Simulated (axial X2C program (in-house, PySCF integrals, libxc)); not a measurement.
**Spin–orbit effects down a group: molecules with Be, PBE0**

All values come from calculations with an axial X2C code built on PySCF integrals, spin-free (one-electron X2C) or two-component (2c: spin–orbit coupling with atomic mean-field Coulomb and Gaunt terms, which also bring small scalar terms), in Dyall basis sets with cores contracted in-house; open shells are unrestricted.

Basis sets: At dyall-cv3z, Be dyall-cv3z, Br dyall-cv3z, Cl dyall-av3z, F dyall-av3z, I dyall-cv3z.

```csv
molecule,spin-free state,Re (Å),ωe (cm⁻¹),De (eV),2c state,Re 2c (Å),ωe 2c (cm⁻¹),De 2c (eV)
BeF,"M_S = 1/2, Λ = 0",1.363,1258.3,6.11,Ω = 1/2,1.363,1258.2,6.11
BeCl,"M_S = 1/2, Λ = 0",1.803,838.3,4.28,Ω = 1/2,1.803,838.1,4.27
BeBr,"M_S = 1/2, Λ = 0",1.955,711.5,3.65,Ω = 1/2,1.955,710.5,3.54
BeI,"M_S = 1/2, Λ = 0",2.180,611.6,2.92,Ω = 1/2,2.183,607.3,2.65
BeAt,"M_S = 1/2, Λ = 0",2.269,565.9,2.59,Ω = 1/2,2.295,531.1,1.83
```

Each entry is the lowest single determinant of a limited PBE0 search at one distance. De goes to single-determinant-based atoms at the same level (for ions the charge split of lowest energy) and is withheld (n/a) where an atom does not fit its ground term or J level. Main or longest-lived isotopes. Some light 2c atoms are not at their ground J level, so De misses part of their lowering (0.04 eV or less). The functionals have no current term, which raises determinants with orbital currents.

Time and hardware: 10 timed runs behind this (inputs of 2 atoms) took 2.3 to 15 s of wall time each (median 3.5 s), on 1 to 2 threads of various Arm Neoverse processors. The hosts were shared, so the times are rough.
